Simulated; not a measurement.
Nudged elastic band run: AlBrF2H2

The input (input.yaml):

```yaml
crystal:
  periodic: [false, false, false]
  atoms:
    - { symbol: Al, position_ang: [0.049557, 0.142252, 0.090186] }
    - { symbol: H, position_ang: [0.152559, 0.946383, 1.445488] }
    - { symbol: F, position_ang: [1.338467, 0.040364, -0.943019] }
    - { symbol: F, position_ang: [-1.450694, -0.136112, -0.54913] }
    - { symbol: Br, position_ang: [0.500523, -2.308801, 0.963153] }
    - { symbol: H, position_ang: [-0.434712, -2.215786, 2.068022] }
basis:
  gaussian: { orbitals: def2-mTZVP }
hamiltonian:
  xc: lda
neb:
  order_check: false
  images: 9
  f_tol: 0.05
  max_iterations: 60
  initial_path: linear
  final_atoms:
    - { symbol: Al, position_ang: [0.05021203, -0.6956137, -0.09947461] }
    - { symbol: H, position_ang: [-0.12819744, 0.31270868, 1.74153781] }
    - { symbol: F, position_ang: [1.33638153, 0.27052043, -0.41119532] }
    - { symbol: F, position_ang: [-1.45037542, -0.13656634, -0.44686801] }
    - { symbol: Br, position_ang: [0.36013185, -2.85189237, 0.33540431] }
    - { symbol: H, position_ang: [-0.01245254, -0.43085669, 1.95529583] }
```

Launched with:

```bash
$ dft run input.yaml --threads 2 --pin off --max-ram 3072MiB --backend cpu --events-out ev --progress --plain --runs-dir out
```

Output, in part (warnings, iteration lines, the closing report on the highest movable image, with atoms numbered from 0):

```
NEB end point (image 0): max|allowed force component| = 2.890e-2 eV/Å (the criterion of neb.relax_end_points is 1.000e-2)
NEB end point (image 10): max|allowed force component| = 5.719e-3 eV/Å (the criterion of neb.relax_end_points is 1.000e-2)
NEB iter   1: max|band force component| = 4.480e0 eV/Å  barrier→ = 1.8069 eV  barrier← = 2.8270 eV  Δτ_max = 0.2000 Å  (305 SCF iters)
NEB iter   2: max|band force component| = 3.215e0 eV/Å  barrier→ = 0.7033 eV  barrier← = 1.7233 eV  Δτ_max = 0.2000 Å  (294 SCF iters)
NEB iter   3: max|band force component| = 2.092e0 eV/Å  barrier→ = 0.4062 eV  barrier← = 1.4263 eV  Δτ_max = 0.2000 Å  (289 SCF iters)
NEB iter   4: max|band force component| = 9.946e0 eV/Å  barrier→ = 0.2047 eV  barrier← = 1.2248 eV  Δτ_max = 0.1025 Å  (281 SCF iters)
NEB iter   5: max|band force component| = 2.564e0 eV/Å  barrier→ = 0.1628 eV  barrier← = 1.1829 eV  Δτ_max = 0.1952 Å  (260 SCF iters)
NEB iter   6: max|band force component| = 1.199e0 eV/Å  barrier→ = 0.1782 eV  barrier← = 1.1983 eV  Δτ_max = 0.1347 Å  (273 SCF iters)
NEB iter   7: max|band force component| = 5.593e-1 eV/Å  barrier→ = 0.1602 eV  barrier← = 1.1803 eV  Δτ_max = 0.0379 Å  (260 SCF iters)
NEB iter   8: max|band force component| = 1.753e-1 eV/Å  barrier→ = 0.1574 eV  barrier← = 1.1775 eV  CI = image 5  Δτ_max = 0.2000 Å  (265 SCF iters)
NEB iter   9: max|band force component| = 2.751e0 eV/Å  barrier→ = 0.2884 eV  barrier← = 1.3085 eV  CI = image 2  Δτ_max = 0.0998 Å  (268 SCF iters)
NEB iter  10: max|band force component| = 2.386e0 eV/Å  barrier→ = 0.1998 eV  barrier← = 1.2198 eV  CI = image 2  Δτ_max = 0.1467 Å  (258 SCF iters)
NEB iter  11: max|band force component| = 9.239e-1 eV/Å  barrier→ = 0.1626 eV  barrier← = 1.1827 eV  CI = image 6  Δτ_max = 0.0925 Å  (262 SCF iters)
NEB iter  12: max|band force component| = 3.545e-1 eV/Å  barrier→ = 0.1627 eV  barrier← = 1.1828 eV  CI = image 6  Δτ_max = 0.0787 Å  (261 SCF iters)
NEB iter  13: max|band force component| = 4.507e-1 eV/Å  barrier→ = 0.1588 eV  barrier← = 1.1788 eV  CI = image 6  Δτ_max = 0.0394 Å  (240 SCF iters)
NEB iter  14: max|band force component| = 1.773e-1 eV/Å  barrier→ = 0.1581 eV  barrier← = 1.1782 eV  CI = image 6  Δτ_max = 0.0589 Å  (253 SCF iters)
NEB iter  15: max|band force component| = 1.428e-1 eV/Å  barrier→ = 0.1576 eV  barrier← = 1.1776 eV  CI = image 6  Δτ_max = 0.0302 Å  (252 SCF iters)
NEB iter  16: max|band force component| = 4.585e-2 eV/Å  barrier→ = 0.1570 eV  barrier← = 1.1771 eV  CI = image 6  Δτ_max = 0.0000 Å  (500 SCF iters)
Total energy: -81955.28363434 eV, -3011.8011222755 hartree
Atom 0 at    -0.070572    -0.074809     0.106769 Å, force    -0.010094    -0.008547    -0.007456 eV/Å
Atom 1 at    -0.137670     0.227005     1.691987 Å, force    -0.000262     0.010052    -0.002438 eV/Å
Atom 2 at     1.295769     0.362010    -0.695651 Å, force     0.025663     0.007801     0.006112 eV/Å
Atom 3 at    -1.494976    -0.176183    -0.707878 Å, force    -0.016726    -0.002486     0.009134 eV/Å
Atom 4 at     0.395999    -2.510173     0.861786 Å, force     0.001182    -0.009877    -0.001383 eV/Å
Atom 5 at     0.167149    -1.359550     1.817687 Å, force     0.000236     0.003058    -0.003968 eV/Å
Dipole moment:     0.063248    -0.336225     0.501465 e Å
```

The forces met the threshold. Another band between the same ends (9 images) ends at a top of the same energy, where a vibrational analysis finds 1 clearly imaginary mode. The orbitals stay closed-shell, which can raise the energy where a bond breaks towards radicals; this wasn't checked here.

Final band (atoms are numbered from 1 in the order of the input):

| image | path coordinate (Å) | energy (eV) | Al1–H2 (Å) | Br5–H6 (Å) | H2–H6 (Å) |
| --- | --- | --- | --- | --- | --- |
| 0 | 0.00 | 0.000 | 1.58 | 1.45 | 3.28 |
| 1 | 0.30 | 0.011 | 1.58 | 1.45 | 3.15 |
| 2 | 0.60 | 0.022 | 1.58 | 1.45 | 2.99 |
| 3 | 0.90 | 0.029 | 1.58 | 1.45 | 2.75 |
| 4 | 1.20 | 0.068 | 1.58 | 1.45 | 2.35 |
| 5 | 1.49 | 0.126 | 1.59 | 1.47 | 1.98 |
| 6 | 1.79 | 0.157 | 1.62 | 1.51 | 1.62 |
| 7 | 2.19 | -0.019 | 1.71 | 1.74 | 1.15 |
| 8 | 2.59 | -0.650 | 1.90 | 2.11 | 0.85 |
| 9 | 2.98 | -0.961 | 2.07 | 2.52 | 0.79 |
| 10 | 3.38 | -1.020 | 2.11 | 2.94 | 0.78 |

The run took 2.5 min on 2 threads of Arm Neoverse V2, on a shared host, peak memory 0.13 GiB.
